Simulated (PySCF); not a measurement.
Ga(H)(F)2(AsH3) (AsF2GaH4), SMILES [AsH3].[F][GaH][F] (of its parts, which are bonded in the computed structure), neutral, multiplicity 1.

Coordinates come from a B3LYP-D3(BJ)/def2-SVP optimisation. The structure was generated by enumeration; whether it is a known compound was not checked.

Two levels are set side by side: TDDFT-PBE/def2-SVPD (PySCF) and TDDFT-ωB97X/def2-SVPD (PySCF). Vertical, same geometry. The lowest singlet is HOMO→LUMO+1 72 %, HOMO→LUMO 23 % with PBE and HOMO→LUMO+1 58 %, HOMO→LUMO 34 % with the other functional; states are paired by order. Differences are taken from unrounded values.

| quantity | TDDFT-ωB97X |
|---|---|
| lowest singlet excitation (eV) | 7.33 |
| lowest triplet excitation (TDA) (eV) | 6.52 |
| first bright state (f over 0.05) (eV) | 7.70 |
| its oscillator strength | 0.60 |

### Question
What does TDDFT-PBE give, and how far is it from TDDFT-ωB97X? (The exact figures need the calculation; the answer reports its results.)

### Answer

```json
[
 {"quantity": "lowest singlet excitation (eV)", "TDDFT-PBE": "6.24", "TDDFT-PBE minus TDDFT-ωB97X": "-1.09"},
 {"quantity": "lowest triplet excitation (TDA) (eV)", "TDDFT-PBE": "5.74", "TDDFT-PBE minus TDDFT-ωB97X": "-0.78"},
 {"quantity": "first bright state (f over 0.05) (eV)", "TDDFT-PBE": "6.38", "TDDFT-PBE minus TDDFT-ωB97X": "-1.32"},
 {"quantity": "its oscillator strength", "TDDFT-PBE": "0.22", "TDDFT-PBE minus TDDFT-ωB97X": "-0.39"}
]
```

Functionals without exact exchange tend to place singlet excitations lower, as here. Differences between two approximate levels are no errors against the true value.

Rough cost on one machine, each run with all the roots and properties that it gave: TDDFT-ωB97X against TDDFT-PBE about 10 times.
